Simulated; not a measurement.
Consider the ligand exchange at a Mo–C bond: `[CH3][Mo](=[O])(=[O])[Cl]` + HCl → `[O]=[Mo](=[O])([Cl])[Cl]` + CH₄.

Calculated with an electronic-structure code (gas phase, PBE0-D4/def2-TZVP geometries, no zero-point term in ΔE). CCSD(T)/CBS adds triple-zeta CCSD(T) − MP2 to the extrapolated MP2 energy (def2 sets, frozen cores). This one scheme is used for every species. DFT in def2-TZVPP. def2 core potentials past Kr. For Mo outer-core shells are correlated without core-valence functions, which leaves a few kJ/mol of doubt a bond.

```
  level  ΔE (kJ/mol)
 PBE-D4       -139.3
BLYP-D4       -142.5
```

**Question.** What does CCSD(T)/CBS give? (Estimate.)

**Answer.** The calculation gave: -131.7 kJ/mol. The listed levels differ from it by -7.6, -10.8 kJ/mol.

Largest T1 diagnostic among the species: 0.025, so the coupled-cluster value is less sure than usual.

From PBE to PBE0 (25 % exact exchange), in def2-TZVPP and without D4, ΔE moves by +3.9 kJ/mol. Leaving LDA and LC-ωPBE aside and taking each functional with its dispersion term where it has one, the values, not all of them listed here, spread over 16.3 kJ/mol, from B97M-V to ωB97M-V. LDA lies +5.1 kJ/mol from PBE without D4. At CCSD(T), def2-SVP lies −4.8 kJ/mol from the extrapolated value and def2-TZVPP +2.0 kJ/mol.

CCSD(T)/CBS has its own doubt, a few kJ/mol and more with outer-core shells, so smaller differences from it don't rank the levels.

Wall times of runs on species here (2 to 8 atoms): BLYP-D4/def2-TZVPP single point (4 runs), 0.2 to 6.5 s each on 2 to 4 threads; CCSD(T)/def2-TZVPP single point (4 runs), 0.25 to 82 s each on 2 to 4 threads, plus one NVIDIA H100 GPU for one of the runs. The processor was Intel Xeon Platinum 8488C (where recorded). Some hosts and some GPUs were shared, and the program was a development build.
